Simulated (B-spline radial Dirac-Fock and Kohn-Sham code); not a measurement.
The computed values come from a radial B-spline solver: independent-particle radiative and Coulomb Auger rates from relativistic LDA hole-state orbitals, with Dirac-Fock energies. Free neutral atoms.

Q: Order these holes by fluorescence yield, smallest first.
A. Tc M5 (3d5/2)
B. Br M4 (3d3/2)
C. Fl M4 (3d3/2)
D. Er M5 (3d5/2)
E. Mc L3 (2p3/2)

A: B (5.15e-05), A (0.000262), D (0.0119), C (0.104), E (0.620).
